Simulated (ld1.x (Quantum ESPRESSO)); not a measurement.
# Pseudopotential generation for Bi (Z = 83): ultrasoft, PW91, scalar-relativistic.

bismuth (Bi), ultrasoft, made with ld1.x (Quantum ESPRESSO) 7.5 (PW91, scalar-relativistic). Core [Xe] 4f14 5d10, reference 6s2 6p2 (charge +1). Waves: 6s (bound): rcut 1.94, rcutus 2.32 bohr; 6s channel at 3.6 Ry: rcut 1.94, rcutus 2.32 bohr; 6p (bound): rcut 1.84, rcutus 2.16 bohr; 6p channel at -0.45 Ry: rcut 1.84, rcutus 2.16 bohr. Local part: all-electron potential smoothed inside 1.74 bohr (lloc = -1). Core correction: a·sin(br)/r model core, default radius (core density twice the valence density). Augmentation charge: PSQ, inside the norm-conserving radii.

All-electron outer shells of the reference configuration (PW91, scalar-relativistic, ld1.x):

| shell | level (eV) | outermost node (bohr) | outermost maximum (bohr) |
| --- | --- | --- | --- |
| 6s | -22.20 | 0.98 | 1.86 |
| 6p | -11.51 | 1.14 | 2.35 |

Results:

| Quantity | Value |
| --- | --- |
| Cutoffs needed | 21 Ry and 21 Ry (the cutoffs (Ry, on a coarse ladder) from which the occupation-weighted sum of valence levels, in a spherical-Bessel basis at the reference potential, stays within 10 and 1 mRy of its value at 400 Ry) |
| Ghost test | ghost states, extra bound levels that the all-electron valence spectrum of the same l lacks: s at -53.6 eV, d at -17.6 eV; a true bound ghost makes a file unfit for plane-wave use (spherical-Bessel basis up to 400 Ry, 20 bohr box) |
| Configuration tests | test run stopped at test 6 of 7 (negative rho) |
| Lowest eigenvalue of the overlap operator | 0.35 (s channel) |
| Density cutoff estimated by the generator | 80 Ry |

Generation and tests took about 4.5 s on one core of a shared server CPU.
